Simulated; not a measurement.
The numbers below are computed, except where a source is named.
No2+, 100 electrons, occupied as [Rn] 5f14. Level of theory: Dirac Kohn-Sham, PBE, spin-unpolarised, spherical densities, finite nucleus; Fermi nuclear charge, rms radius 5.9 fm (estimated from 0.836 A^(1/3) + 0.57 fm) (a radial shooting solver on a logarithmic mesh with Libxc functionals).

Unscreened Slater integrals over Kohn-Sham orbitals (eV). Large and small components are both included.

integral          value
F0(5f7/2,5f7/2)  23.312
F2(5f7/2,5f7/2)  11.377
F4(5f7/2,5f7/2)  7.3843
F6(5f7/2,5f7/2)  5.4093
F0(5f7/2,5f5/2)  23.741
F2(5f7/2,5f5/2)  11.609
F4(5f7/2,5f5/2)  7.5438
G2(5f7/2,5f5/2)  11.586
G4(5f7/2,5f5/2)  7.5322
G6(5f7/2,5f5/2)  5.5217
F0(5f7/2,6p3/2)  17.323
F2(5f7/2,6p3/2)  7.1685
G2(5f7/2,6p3/2)  4.4256
G4(5f7/2,6p3/2)  3.2662
F0(5f7/2,6p1/2)  19.914
G4(5f7/2,6p1/2)  4.8272
F0(5f5/2,5f5/2)  24.192
F2(5f5/2,5f5/2)  11.865
F4(5f5/2,5f5/2)  7.7231
F0(5f5/2,6p3/2)  17.486
F2(5f5/2,6p3/2)  7.0762
G2(5f5/2,6p3/2)  4.1745
G4(5f5/2,6p3/2)  3.1110
F0(5f5/2,6p1/2)  20.162
G2(5f5/2,6p1/2)  6.4906
F0(6p3/2,6p3/2)  15.012
F2(6p3/2,6p3/2)  8.1702
F0(6p3/2,6p1/2)  16.316
G2(6p3/2,6p1/2)  7.9964
F0(6p1/2,6p1/2)  18.206

Cost: the calculation behind this needed 0.17 s on one thread (processor not recorded).
